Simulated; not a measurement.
A set of 12 reactions (redistribution), with CCSD(T)/CBS values in kJ/mol:

```tsv
reaction	ΔE
`C[Si](F)(S)Cl` + `ClB(Cl)Br` → `C[Si](F)(Cl)Br` + `SB(Cl)Cl`	-39.1
`C[Si](F)(F)[GeH3]` + `[CH3][AlH][I]` → `C[Si](F)(F)I` + `[CH3][AlH][GeH3]`	55.0
`B[SiH2][CH2][GeH3]` + `CB(O)F` → `O[SiH2][CH2][GeH3]` + `BB(C)F`	57.5
`C=CN[SiH2]C` + `O[SiH](Cl)[Si](O)(O)O` → `C=CN[SiH2]Cl` + `C[SiH](O)[Si](O)(O)O`	0.5
`[SH][Hf]([SH])([SH])[SH]` + `[Li][Cl]` → `[SH][Hf]([SH])([SH])[Cl]` + `[Li][SH]`	15.4
`N[SiH](O)Br` + `N[SiH2][O][GeH3]` → `N[SiH2]O[SiH](N)O` + `[GeH3][Br]`	-73.8
`BC(C)[SeH]` + `O[SiH](F)[SeH]` → `B[SiH](F)[SeH]` + `CC(O)[SeH]`	207.5
`[SiH3][N]([SiH3])[In]([Cl])[Cl]` + `CCB(F)S` → `[F][In]([Cl])[N]([SiH3])[SiH3]` + `CCB(S)Cl`	104.6
`O=C=[N][Hf]([F])([F])[F]` + `[F][Ga]([F])[I]` → `[F][Hf]([F])([F])[I]` + `O=C=[N][Ga]([F])[F]`	42.0
`[CH3][SbH][CH2]S` + `CO[SiH](N)O` → `S[CH2][SbH2]` + `CO[Si](C)(N)O`	-19.2
`[NH2][Zn][O]CF` + `[SiH3]NCS` → `FC[O][ZnH]` + `NC(S)N[SiH3]`	53.2
`C[O][Sc]([CH3])[O][SiH3]` + `C[S][SnH]([Cl])[Cl]` → `[CH3][Sc]([Cl])[O][SiH3]` + `C[O][SnH]([Cl])[S]C`	27.7
```

Computed with an electronic-structure code on PBE0-D4/def2-TZVP structures; ΔE is electronic, products minus reactants. CCSD(T)/CBS adds triple-zeta CCSD(T) − MP2 to the extrapolated MP2 energy (def2 sets, frozen cores). Functionals use def2-TZVPP. B3LYP here is the variant with VWN-RPA as its local correlation; programs differ in this. def2 core potentials past Kr. For Br, Ga, Ge, Hf, I, In, Li, Sb, Sc, Se, Sn outer-core shells are correlated without core-valence functions, which leaves a few kJ/mol of doubt a bond. Scalar relativity is left out up to krypton. Each species was taken in one conformer, which may not be the lowest. Close contacts that the SMILES don't draw, and that count in the energies: Se···B 2.25 Å in `B[SiH](F)[SeH]`.

Give the mean, mean absolute and largest difference (level minus CCSD(T)/CBS, kJ/mol) for: PBE-D4, r2SCAN-D4, B3LYP-D4, ωB97X-V, B2PLYP, PBE0, B3LYP, HF/def2-TZVPP, MP2/def2-TZVPP, SCS-MP2/def2-TZVPP, HF/def2-QZVPP, MP2/def2-QZVPP, SCS-MP2/def2-QZVPP, MP2/CBS(def2). (Estimate.)

The calculation gave: 
```csv
level,mean,mean absolute,largest
PBE-D4,-4.5,8.0,-46.4
r2SCAN-D4,-2.9,4.5,-19.1
B3LYP-D4,-0.7,4.0,-10.1
ωB97X-V,-1.7,2.8,-10.4
B2PLYP,0.6,1.7,3.9
PBE0,-2.1,5.4,-26.8
B3LYP,0.6,3.3,9.0
HF/def2-TZVPP,5.7,10.5,57.0
MP2/def2-TZVPP,0.4,1.6,-6.2
SCS-MP2/def2-TZVPP,0.9,2.1,8.3
HF/def2-QZVPP,5.8,10.4,59.1
MP2/def2-QZVPP,0.8,2.5,5.4
SCS-MP2/def2-QZVPP,1.4,2.8,12.2
MP2/CBS(def2),1.1,2.9,6.6
```

The largest T1 diagnostic in the set is 0.017, for `O=C=[N][Hf]([F])([F])[F]` (customary mark 0.02).

CCSD(T)/CBS is a level of theory with its own doubt, and the functionals carry their triple-zeta basis error, so these figures describe this set and don't rank the functionals.

Wall times of runs on species here (2 to 15 atoms): PBE-D4/def2-TZVPP single point (48 runs), 0.66 to 9.5 s each on 2 to 4 threads, plus one NVIDIA H100 GPU for 11 of the runs; B3LYP-D4/def2-TZVPP single point (48 runs), 0.76 to 18 s each on 2 to 4 threads, plus one NVIDIA H100 GPU for 11 of the runs; MP2/def2-QZVPP single point (44 runs), 3.5 to 55 s each on 2 to 4 threads, plus one NVIDIA H100 GPU for 13 of the runs; PBE0-D4/def2-TZVP vibrational analysis (32 runs), 4.2 s to 4.9 min each on 2 to 4 threads, plus one NVIDIA H100 GPU for 6 of the runs. They ran on various AMD EPYC, Arm Neoverse and Intel Xeon processors (where recorded). Some hosts and some GPUs were shared with other jobs. The program was a development build.
